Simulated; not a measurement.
Start from `BN(C)[SiH3]` and change one atom or group to get `BN(C)[SiH2]S`.

PBE0-D4/def2-TZVP geometries, multiplicity 1. Each molecule was computed in one conformer, which needn't be the lowest.

```tsv
property	`BN(C)[SiH3]`
LUMO energy (PBE/def2-TZVPP) / eV	-1.09
HOMO energy (PBE0/def2-TZVPP) / eV	-8.02
LUMO energy (B3LYP/def2-TZVPP) / eV	-0.36
LUMO energy (ωB97M-V/def2-TZVPP) / eV	1.65
size of the dipole moment (PBE/def2-TZVPP) / D	1.56
size of the dipole moment (B3LYP/def2-TZVPP) / D	1.46
```

(1) Give the same properties after the change, and the shifts. (Best estimate.)

## Answers

(1) Computed: 
| property | `BN(C)[SiH2]S` | shift |
| --- | --- | --- |
| LUMO energy (PBE/def2-TZVPP) / eV | -1.16 | -0.07 |
| HOMO energy (PBE0/def2-TZVPP) / eV | -7.66 | 0.36 |
| LUMO energy (B3LYP/def2-TZVPP) / eV | -0.46 | -0.10 |
| LUMO energy (ωB97M-V/def2-TZVPP) / eV | 1.53 | -0.12 |
| size of the dipole moment (PBE/def2-TZVPP) / D | 1.72 | 0.16 |
| size of the dipole moment (B3LYP/def2-TZVPP) / D | 1.71 | 0.25 |

With PBE0 the HOMO rises by 0.36 eV and the LUMO falls by 0.09 eV, so the gap narrows by about 0.45 eV. PBE moves the HOMO by 0.35 eV and ωB97M-V by 0.44 eV. Dipoles are sizes alone; their direction can turn.

B3LYP here is the variant with VWN-RPA as its local correlation; programs differ in this.

Positive LUMOs are unbound, so they and the gaps depend on the basis.

Wall-clock times of runs on species here (12 to 13 atoms): PBE0-D4/def2-TZVPP single point (2 runs), 4.4 to 4.9 s each on 2 to 4 threads; B97M-V/def2-TZVPP single point, 18 s on 2 threads; PBE0-D4/def2-TZVP relaxation (2 runs), 43 to 52 s each on 2 to 4 threads; PBE0-D4/def2-TZVP vibrational analysis, 3.8 min on 2 threads. The processor was Arm Neoverse V1 (where recorded). Some hosts were shared, so the times are rough. The program was a development build.
